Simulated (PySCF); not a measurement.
**A parent and its derivatives**

Method: TDDFT CAM-B3LYP/def2-SVPD, vertical, gas phase, core orbitals frozen in the response in PySCF 2.14.0, density-fitted response routines. Geometries: GFN2-xTB; one conformer of each isolated species. Triplets are in the Tamm–Dancoff approximation.

Parent: `N[Si@@H]1COC[SiH2]N1`, with lowest singlet excitation energy 5.93 eV, LUMO energy 0.99 eV, HOMO energy -7.89 eV, mean static polarisability 90.4 au. Its spectrum: 5.93 eV (f 0.002); 6.27 eV (f 0.005); 6.45 eV (f 0.027); 6.58 eV (f 0.024); 6.78 eV (f 0.015).

Shifts from the parent:

```csv
change,SMILES,Δ S1 (eV),Δ LUMO (eV),Δ HOMO (eV),Δ α (au)
C replaced by Si,N[Si@H]1CO[SiH2][SiH2]N1,-0.61,-0.73,-0.36,+13.8
C replaced by Si,N[Si@@H]1N[SiH2]CO[SiH2]1,-0.50,-0.71,-0.56,+13.6
```

**Question.** Predict the same shifts for this change: terminal N group replaced by H (`C1OC[SiH2]N[SiH2]1`).

**Answer.** Δ lowest singlet excitation energy -0.08 eV, Δ LUMO energy -0.13 eV, Δ HOMO energy -0.14 eV, Δ mean static polarisability -7.0 au. Spectrum: 212 nm (f 0.005); 199 nm (f 0.002); 192 nm (f 0.042); 178 nm (f 0.001); 175 nm (f 0.032). S1 falls most with C replaced by Si (-0.61 eV); all changes lower it. S1 is simply the lowest singlet of each species and needn't be the same kind of state throughout.

Lowest levels of each derivative:
- `N[Si@H]1CO[SiH2][SiH2]N1`: 5.32 eV (f 0.006); 5.99 eV (f 0.003); 6.28 eV (f 0.010)
- `N[Si@@H]1N[SiH2]CO[SiH2]1`: 5.44 eV (f 0.002); 5.85 eV (f 0.003); 6.03 eV (f 0.004)
- `C1OC[SiH2]N[SiH2]1`: 5.86 eV (f 0.005); 6.24 eV (f 0.002); 6.45 eV (f 0.042)

Cost: 4 timed runs behind this (TDDFT CAM-B3LYP/def2-SVPD; inputs of 15 to 17 atoms) took 66 s to 1.8 min of wall time each, on one thread of Arm Neoverse N1. The hosts were shared with other jobs.
